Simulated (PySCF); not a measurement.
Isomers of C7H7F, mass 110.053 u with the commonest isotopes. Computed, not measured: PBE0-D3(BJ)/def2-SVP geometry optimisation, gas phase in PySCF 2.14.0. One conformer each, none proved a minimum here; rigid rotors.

**Question.** Order these by rotational constant B, smallest first.
A. `C#C[C@@H]1C[C@]12C[C@@H]2F`
B. `Cc1cccc(F)c1`
C. 4-fluorotoluene, `Cc1ccc(F)cc1`

**Answer.** A (1389 MHz), C (1431 MHz), B (1764 MHz).

**Question.** Order these by rotational constant C, largest first.
A. `CC1=CC(F)=CC=C1`
B. `C#C[C@@H]1C[C@]12C[C@@H]2F`
C. 4-fluorotoluene, `Cc1ccc(F)cc1`

**Answer.** B (1266 MHz), A (1200 MHz), C (1145 MHz).

```tsv
SMILES	point group	Ia (u·Å²)	Ib (u·Å²)	Ic (u·Å²)	κ	μa (D)	μb (D)	μc (D)
Cc1cccc(F)c1	–	137.98	286.43	421.24	-0.54	1.58	0.46	0.06
C#C[C@@H]1C[C@]12C[C@@H]2F	C1	136.97	363.95	399.24	-0.90	0.07	1.52	0.87
Cc1ccc(F)cc1	Cs	91.45	353.05	441.32	-0.87	1.77	0.00	0.05
```

Timing: 3 timed runs behind this (PBE0-D3(BJ)/def2-SVP geometry optimisation; inputs of 15 atoms) needed 42 to 75 s of wall time each, on one thread of Arm Neoverse V2 (where recorded). Some hosts were shared with other jobs, which can slow a run.
